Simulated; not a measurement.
All-electron atom: the rubidium ion Rb4+ in [Ar] 3d10 4p3 5p2 (not the ground configuration). All-electron calculation, scalar-relativistic Kohn-Sham, r2SCAN, spin-polarised, spherical densities, finite nucleus; open shells are filled with parallel spins first (spin-orbit coupling, left out, can overturn this in heavy ions); meta-GGA in the generalised Kohn-Sham scheme; Fermi nuclear charge, rms radius 4.2036 fm. Program: a radial shooting solver on a logarithmic mesh with Libxc functionals.

Radial electron density D(r) = 4 pi r^2 rho(r):

```
   r/bohr * D(r) (the largest magnitude, 55.4, reaches the edge; | marks zero)
 0.002081 | *
 0.002384 |  *
 0.002753 |  *
 0.003154 |   *
 0.003642 |    *
 0.004207 |      *
 0.004819 |       *
 0.005566 |         *
 0.006377 |            *
 0.007364 |              *
 0.008437 |                  *
 0.009744 |                     *
  0.01125 |                         *
  0.01289 |                             *
  0.01489 |                                 *
  0.01706 |                                     *
   0.0197 |                                         *
  0.02257 |                                           *
  0.02607 |                                             *
   0.0301 |                                             *
  0.03449 |                                            *
  0.03983 |                                         *
  0.04563 |                                       *
   0.0527 |                                     *
  0.06038 |                                     *
  0.06973 |                                       *
  0.08053 |                                          *
  0.09226 |                                               *
   0.1066 |                                                    *
   0.1221 |                                                      *
    0.141 |                                                     *
   0.1615 |                                                *
   0.1865 |                                         *
   0.2154 |                                  *
   0.2468 |                               *
    0.285 |                               *
   0.3266 |                                  *
   0.3771 |                                     *
   0.4321 |                                      *
    0.499 |                                  *
   0.5763 |                           *
   0.6603 |                    *
   0.7625 |            *
   0.8736 |       *
    1.009 |     *
    1.156 |   *
    1.335 |  *
    1.542 |  *
    1.766 | *
     2.04 |*
    2.337 |*
    2.699 |*
    3.092 |*
    3.571 |*
    4.124 *
    4.725 *
    5.457 *
    6.252 *
     7.22 *
    8.272 *
```

D(r) has 4 maxima, at r = 0.0282, 0.126, 0.415, 2.81 bohr, and minima at 0.0580, 0.263, 2.34 bohr, inside which lie 2.05, 11.04, 31.20 electrons.

The calculation behind this took 0.17 s on one thread (processor not recorded).
